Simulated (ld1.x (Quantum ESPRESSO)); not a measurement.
**Scattering properties, TM potential for Zr (Z = 40)**

Zr, norm-conserving Troullier–Martins (Kleinman–Bylander form), made with ld1.x (Quantum ESPRESSO) 7.5 (LDA (PZ), scalar-relativistic). Core [Ar] 3d10, reference 4s2 4p6 4d2 5s2 5p0. Waves: 4p (bound): rc 2.00 bohr; 4d (bound): rc 2.75 bohr; 4s (bound): rc 1.40 bohr. Local part: the s channel. Core correction: Bessel-smoothed model core inside 0.75 bohr.

Occupied shells without a wave of their own: 5s. They enter only through the test configuration that unscreens the potential, and ld1.x also counts them in the model core charge.

The phase is arctan(r·u′/u) with u = r·R(r), unwrapped; energies in Ry, scanned from -6 to 5 Ry. A pole is an energy at which the radial function vanishes at the test radius. The pseudo phase is shifted by a multiple of π to meet the all-electron one at the reference energy, and phase errors are pseudo minus all-electron; the curves can meet again beyond the range given. Levels narrower than the energy grid can be missing from the lists of poles.

```csv
channel,radius (bohr),reference energy (Ry),"poles, all-electron","poles, pseudo",unbroken range about the reference energy with phases within 0.05 rad,phase error 1 Ry above the reference energy (rad)
s,2.98,-4.01,"-3.98, 1.78","-3.98, 1.65",below -0.4,-0.000
p,2.98,-2.39,"-2.32, 2.80","-2.32, 2.13",below -0.1,-0.002
d,2.98,-0.27,"0.16, 4.72",0.16,below 1.8,+0.002
```

ld1.x takes every shell without a wave as core, so the model core holds the 5s electrons as well and exchange and correlation see them twice. This cancels in the reference configuration, but the file is broken for other ones, and its errors say nothing about a proper core correction.

Phases in the s channel:

| E (Ry) | all-electron | pseudo |
| --- | --- | --- |
| -6.00 | 1.420 | 1.420 |
| -5.48 | 1.411 | 1.411 |
| -4.96 | 1.399 | 1.399 |
| -4.44 | 1.377 | 1.377 |
| -3.92 | -1.687 | -1.687 |
| -3.40 | -1.766 | -1.766 |
| -2.88 | -1.795 | -1.795 |
| -2.36 | -1.831 | -1.832 |
| -1.84 | -1.886 | -1.887 |
| -1.32 | -1.985 | -1.988 |
| -0.80 | -2.220 | -2.233 |
| -0.28 | -3.084 | -3.162 |
| 0.24 | -4.204 | -4.246 |
| 0.76 | -4.519 | -4.540 |
| 1.28 | -4.643 | -4.660 |
| 1.80 | -4.715 | -4.731 |
| 2.32 | -4.769 | -4.789 |
| 2.84 | -4.820 | -4.849 |
| 3.36 | -4.882 | -4.932 |
| 3.88 | -4.975 | -5.093 |
| 4.40 | -5.173 | -5.640 |
| 4.92 | -5.885 | -7.092 |

Timing: the run behind this took 4.1 s on one thread (processor not recorded).
